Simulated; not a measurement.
`C[O][Mo]([F])(=[S])([O]C)[O]C` at its PBE0-D4/def2-TZVP geometry, where that method's forces vanish. Charge 0, multiplicity 1. Mo takes the def2 core potential.

```csv
atom,x (Å),y (Å),z (Å)
C1,0.742,1.506,2.236
O2,0.125,1.414,0.985
Mo3,0.281,0.226,-0.421
F4,-0.475,-1.233,-1.393
S5,2.230,0.453,-1.171
O6,-0.822,1.217,-1.518
C7,-1.849,1.034,-2.442
O8,0.513,-1.107,0.871
C9,0.687,-2.491,0.814
H10,0.148,2.160,2.880
H11,0.809,0.508,2.684
H12,1.752,1.915,2.124
H13,-1.598,1.564,-3.365
H14,-1.969,-0.033,-2.652
H15,-2.784,1.435,-2.040
H16,0.376,-2.929,1.766
H17,1.744,-2.721,0.637
H18,0.089,-2.918,0.004
```

Task: For each bond, give half the difference of the two atoms' forces along it (eV/Å; positive pushes the atoms apart) under PBE-D4, r2SCAN-D4, B3LYP-D4, ωB97M-V in def2-TZVPP. (An estimate is asked.)

Result: the program gave:
```tsv
bond	length (Å)	PBE-D4	r2SCAN-D4	B3LYP-D4	ωB97M-V
C1–O2	1.399	0.04	0.16	0.19	0.42
C1–H10	1.092	0.07	-0.06	-0.11	-0.12
C1–H12	1.095	0.09	-0.05	-0.08	-0.12
O2–Mo3	1.848	0.24	0.14	0.08	-0.11
Mo3–F4	1.909	0.16	-0.04	0.16	0.04
Mo3–O6	1.845	0.19	0.09	0.06	-0.18
Mo3–O8	1.871	0.15	0.02	0.09	-0.10
O6–C7	1.393	-0.02	0.11	0.18	0.50
C7–H13	1.094	0.08	-0.06	-0.10	-0.13
C7–H14	1.095	0.13	-0.04	-0.08	-0.14
C7–H15	1.094	0.09	-0.05	-0.10	-0.14
O8–C9	1.396	0.05	0.16	0.19	0.44
C9–H17	1.096	0.09	-0.05	-0.09	-0.12
C9–H18	1.093	0.12	-0.05	-0.09	-0.15
```

B3LYP here is the variant with VWN-RPA as its local correlation; programs differ in this.

Wall times of runs on this molecule (18 atoms): PBE0-D4/def2-TZVPP single point, 2.4 s; B3LYP-D4/def2-TZVPP single point, 2.7 s; PBE-D4/def2-TZVPP single point, 2.8 s; B97M-V/def2-TZVPP single point, 3.5 s; wB97M-V/def2-TZVPP single point, 4.1 s; PBE0-D4/def2-TZVP relaxation, 28 s. They ran on one NVIDIA H100 GPU, with 4 threads of AMD EPYC 7R13. The hosts and some GPUs were shared, and the program was a development build.
